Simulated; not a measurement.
Program: an electronic-structure code.

input.yaml

```yaml
crystal:
  lattice:
    - [5.727565, 0.0, 0.0]
    - [0.0, 8.591347, 0.0]
    - [0.0, 0.0, 19.075]
  atoms:
    - { symbol: Al, position: [0.25, 0.1666667, 0.0524246] }
    - { symbol: Al, position: [0.75, 0.1666667, 0.0524246] }
    - { symbol: Al, position: [0.25, 0.5, 0.0524246] }
    - { symbol: Al, position: [0.75, 0.5, 0.0524246] }
    - { symbol: Al, position: [0.25, 0.8333333, 0.0524246] }
    - { symbol: Al, position: [0.75, 0.8333333, 0.0524246] }
    - { symbol: Al, position: [-0.00033822, 0.00041659, 0.15511859] }
    - { symbol: Al, position: [0.49964402, -0.00061739, 0.15636214] }
    - { symbol: Al, position: [-0.00025522, 0.33330331, 0.15349172] }
    - { symbol: Al, position: [0.49981187, 0.33331197, 0.15494957] }
    - { symbol: Al, position: [-0.00037002, 0.66627802, 0.15512846] }
    - { symbol: Al, position: [0.4996716, 0.66724778, 0.15640828] }
    - { symbol: Al, position: [0.24798576, 0.16882264, 0.25296365] }
    - { symbol: Al, position: [0.7510789, 0.16880051, 0.25295799] }
    - { symbol: Al, position: [0.24794294, 0.49767207, 0.25298064] }
    - { symbol: Al, position: [0.75112087, 0.49777609, 0.25301258] }
    - { symbol: Al, position: [0.24566011, 0.83336539, 0.25409407] }
    - { symbol: Al, position: [0.75348996, 0.8334059, 0.25409154] }
    - { symbol: Al, position: [-0.00034569, -0.00077786, 0.35619665] }
    - { symbol: Al, position: [0.49950422, 0.00140717, 0.35401652] }
    - { symbol: Al, position: [-0.0007109, 0.33292842, 0.35814815] }
    - { symbol: Al, position: [0.4993476, 0.33334337, 0.3553935] }
    - { symbol: Al, position: [-0.00041113, 0.66701409, 0.35617171] }
    - { symbol: Al, position: [0.49947338, 0.66533804, 0.3539734] }
    - { symbol: H, position: [0.99963038, 0.83316166, 0.41281104] }
basis:
  ecutwfc: 420.0
kpoints:
  mp_grid: { grid: [4, 3, 1] }
hamiltonian:
  xc: lda
  pseudopotentials: { kind: paw, paw: { folder: soft_1 } }
scf:
  occupations: { method: gaussian, width: 0.05 }
  lower_state_search: "off"
  max_iter: 67
neb:
  images: 5
  f_tol: 0.05
  initial_path: linear
  max_iterations: 8
  optimiser: fire
  constraints: [{ sites: [0, 1, 2, 3, 4, 5] }]
  final_atoms:
    - { symbol: H, position: [0.5000129, 0.83332406, 0.4126954] }
    - { symbol: Al, position: [0.4999331, 0.66717294, 0.35605109] }
    - { symbol: Al, position: [1.138e-05, 0.66519875, 0.35387366] }
    - { symbol: Al, position: [0.50009507, 0.33344861, 0.35798579] }
    - { symbol: Al, position: [4.085e-05, 0.3333903, 0.35523578] }
    - { symbol: Al, position: [0.50002467, -0.00041888, 0.35606593] }
    - { symbol: Al, position: [5.782e-05, 0.00156329, 0.35386641] }
    - { symbol: Al, position: [0.74628365, 0.83332345, 0.25397981] }
    - { symbol: Al, position: [0.2538063, 0.83333709, 0.25403131] }
    - { symbol: Al, position: [0.74851279, 0.49794653, 0.25293185] }
    - { symbol: Al, position: [0.25160432, 0.4979502, 0.25292534] }
    - { symbol: Al, position: [0.74851026, 0.16890992, 0.25294537] }
    - { symbol: Al, position: [0.25162187, 0.16884705, 0.25295588] }
    - { symbol: Al, position: [0.50003005, 0.66633987, 0.15510623] }
    - { symbol: Al, position: [5.992e-05, 0.66730165, 0.15632065] }
    - { symbol: Al, position: [0.50004971, 0.33336388, 0.15349757] }
    - { symbol: Al, position: [6.503e-05, 0.33337466, 0.1549218] }
    - { symbol: Al, position: [0.50000965, 0.00036515, 0.15511708] }
    - { symbol: Al, position: [5.36e-05, -0.00058632, 0.15632934] }
    - { symbol: Al, position: [0.74999999, 0.83333337, 0.05242464] }
    - { symbol: Al, position: [0.25, 0.83333337, 0.05242464] }
    - { symbol: Al, position: [0.74999999, 0.50000002, 0.05242464] }
    - { symbol: Al, position: [0.25, 0.50000002, 0.05242464] }
    - { symbol: Al, position: [0.74999999, 0.16666667, 0.05242464] }
    - { symbol: Al, position: [0.25, 0.16666667, 0.05242464] }
  order_check: true
```

Run as:

```bash
$ dft run input.yaml --threads 2 --pin off --max-ram 5120MiB --backend cpu --events-out ev --progress --plain --runs-dir out
```

Q: What does the program answer?

A: The program refused the input.

```
Error: 17 input errors — fix all and re-run
  1. invalid value for `neb.final_atoms`: atom 0 is H but atom 0 of crystal.atoms is Al — the final endpoint must list the same atoms in the same order
  2. invalid value for `neb.final_atoms`: atom 1 component x is constrained but differs between the endpoints (Δ = -1.432e0 Å) — what is held must be identical in both
  3. invalid value for `neb.final_atoms`: atom 1 component y is constrained but differs between the endpoints (Δ = 4.300e0 Å) — what is held must be identical in both
  4. invalid value for `neb.final_atoms`: atom 1 component z is constrained but differs between the endpoints (Δ = 5.792e0 Å) — what is held must be identical in both
  5. invalid value for `neb.final_atoms`: atom 2 component x is constrained but differs between the endpoints (Δ = -1.432e0 Å) — what is held must be identical in both
  6. invalid value for `neb.final_atoms`: atom 2 component y is constrained but differs between the endpoints (Δ = 1.419e0 Å) — what is held must be identical in both
  7. invalid value for `neb.final_atoms`: atom 2 component z is constrained but differs between the endpoints (Δ = 5.750e0 Å) — what is held must be identical in both
[...]
 15. invalid value for `neb.final_atoms`: atom 5 component y is constrained but differs between the endpoints (Δ = -7.163e0 Å) — what is held must be identical in both
 16. invalid value for `neb.final_atoms`: atom 5 component z is constrained but differs between the endpoints (Δ = 5.792e0 Å) — what is held must be identical in both
 17. invalid value for `neb.final_atoms`: atom 24 is Al but atom 24 of crystal.atoms is H — the final endpoint must list the same atoms in the same order
```

Run time: a run of the LDA path search behind this (25 atoms in its input) lasted 0.03 s of wall time on 2 threads of Arm Neoverse V1. The host was shared, and the program was a development build.
